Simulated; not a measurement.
The numbers below are computed, except where a source is named.
The mean radii <r> (bohr) of the occupied orbitals of an atom or ion are listed with their occupations. Code: a radial shooting solver on a logarithmic mesh with Libxc functionals. Model: Dirac Kohn-Sham, PBEsol, spin-unpolarised, spherical densities, point nucleus.

| orbital | occ. | <r> |
|---|---|---|
| 1s1/2 | 2 | 0.01364 |
| 2s1/2 | 2 | 0.05650 |
| 2p1/2 | 2 | 0.04577 |
| 2p3/2 | 4 | 0.05600 |
| 3s1/2 | 2 | 0.1471 |
| 3p1/2 | 2 | 0.1383 |
| 3p3/2 | 4 | 0.1567 |
| 3d3/2 | 4 | 0.1351 |
| 3d5/2 | 6 | 0.1405 |
| 4s1/2 | 2 | 0.3200 |
| 4p1/2 | 2 | 0.3184 |
| 4p3/2 | 4 | 0.3550 |
| 4d3/2 | 4 | 0.3517 |
| 4d5/2 | 6 | 0.3627 |
| 4f5/2 | 6 | 0.3521 |
| 4f7/2 | 8 | 0.3575 |
| 5s1/2 | 2 | 0.6676 |
| 5p1/2 | 2 | 0.6949 |
| 5p3/2 | 4 | 0.7744 |
| 5d3/2 | 4 | 0.8688 |
| 5d5/2 | 6 | 0.8971 |
| 6s1/2 | 2 | 1.473 |
| 6p1/2 | 2 | 1.645 |
| 6p3/2 | 4 | 1.879 |
| 5f5/2 | 3 | 1.449 |
| 7s1/2 | 2 | 3.685 |

Name the element and its charge. Open shells, if any, fill j = l - 1/2 first.

Answer. Z = 92, uranium, charge +1: U+ in [Rn] 5f3 7s2. The 1s radius gives Z: for a bare nucleus <r> = (2 gamma + 1)/(2Z) with gamma = sqrt(1 - (Z/c)^2), 0.01349 bohr for Z = 92, and screening makes it slightly larger (0.01364 here). The occupations add up to 91, and the charge is Z minus that.

Cost: the calculation behind this took 0.31 s on one thread (processor not recorded).
